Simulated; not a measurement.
C2H6AlClO can be A, `C[O][AlH][CH2]Cl`, or B, `[AlH2][O]CCCl`.

Computed with an electronic-structure code on PBE0-D4/def2-TZVP structures; ΔE is electronic, products minus reactants. CCSD(T)/CBS adds triple-zeta CCSD(T) − MP2 to the extrapolated MP2 energy (def2 sets, frozen cores). DFT in def2-TZVPP. B3LYP here is the variant with VWN-RPA as its local correlation; programs differ in this. Each species was taken in one conformer, which may not be the lowest. Close contacts that the SMILES don't draw, and that count in the energies: Cl···Al 2.55 Å in `C[O][AlH][CH2]Cl`.

**Question.** Which is lower in electronic energy at CCSD(T)/CBS, and by how much? (Best estimate.)

**Answer.** The calculation gave: A, by 5.5 kcal/mol.

**Question.** Give E(B) − E(A) in kcal/mol with CCSD/def2-TZVPP, HF/def2-TZVPP, PBE0-D4, B3LYP-D4, ωB97M-V, B3LYP, PBE-D4. (Best estimate.)

**Answer.** Computed: CCSD/def2-TZVPP 4.8, HF/def2-TZVPP 2.9, PBE0-D4 6.1, B3LYP-D4 6.0, ωB97M-V 6.1, B3LYP 5.7, PBE-D4 6.7. None reverses the order clearly.

Largest T1 diagnostic: 0.011.

In def2-TZVPP, CCSD(T) changes the Hartree–Fock value by +2.3 kcal/mol (the triples alone add +0.4 kcal/mol) and MP2 changes it by +2.5 kcal/mol.

Wall times of runs on species here (11 atoms): PBE-D4/def2-TZVPP single point (2 runs), 2.6 to 3 s each; B3LYP-D4/def2-TZVPP single point (2 runs), 4.9 to 7 s each; PBE0-D4/def2-TZVP relaxation (2 runs), 43 to 54 s each; PBE0-D4/def2-TZVP vibrational analysis, 3.1 min. They ran on 4 threads of Arm Neoverse V1. The hosts were shared, so the times are rough. The program was a development build.
